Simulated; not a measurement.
C2H5NOSi can be A, `OC1N=C1[SiH3]`, or B, `NC1=C[SiH2]O1`.

Calculated with an electronic-structure code (gas phase, PBE0-D4/def2-TZVP geometries, no zero-point term in ΔE). CCSD(T)/CBS adds triple-zeta CCSD(T) − MP2 to the extrapolated MP2 energy (def2 sets, frozen cores). DFT in def2-TZVPP. B3LYP here is the variant with VWN-RPA as its local correlation; programs differ in this. One conformer a species, not always the lowest.

(1) Which is lower in electronic energy at CCSD(T)/CBS, and by how much? (Estimate.)

(2) Give E(B) − E(A) in kcal/mol with B3LYP, CCSD/def2-TZVPP, MP2/def2-TZVPP, BLYP-D4, r2SCAN-D4, CCSD(T)/def2-TZVPP, B2PLYP. (Best estimate.)

(3) Does the order hold for the free energy at 298.15 K (harmonic terms from PBE0-D4)? (Best estimate.)

Largest T1 diagnostic: 0.013.

## Answers

(1) The calculation gave: B, by 51.1 kcal/mol.

(2) The calculation gave: B3LYP -50.7, CCSD/def2-TZVPP -50.1, MP2/def2-TZVPP -51.7, BLYP-D4 -48.5, r2SCAN-D4 -54.1, CCSD(T)/def2-TZVPP -49.6, B2PLYP -51.3. None reverses the order clearly.

(3) Computed: Yes: G(B) − G(A) = -47.0 kcal/mol, for one conformer each.

From BLYP to BHLYP (50 % exact exchange), in def2-TZVPP and without D4, E(B) − E(A) moves by −6.4 kcal/mol. At CCSD(T), def2-SVP lies +8.6 kcal/mol from the extrapolated value and def2-TZVPP +1.6 kcal/mol.

Wall times of runs on species here (10 atoms): BLYP-D4/def2-TZVPP single point (2 runs), 2.1 to 2.9 s each; CCSD(T)/def2-SVP single point (2 runs), 4 to 6.5 s each; PBE0-D4/def2-TZVP relaxation (2 runs), 22 to 45 s each; PBE0-D4/def2-TZVP vibrational analysis (2 runs), 2.3 to 3.2 min each. They ran on 4 threads of Arm Neoverse N1 or virtual AMD Turin. The hosts were shared, and the program was a development build.
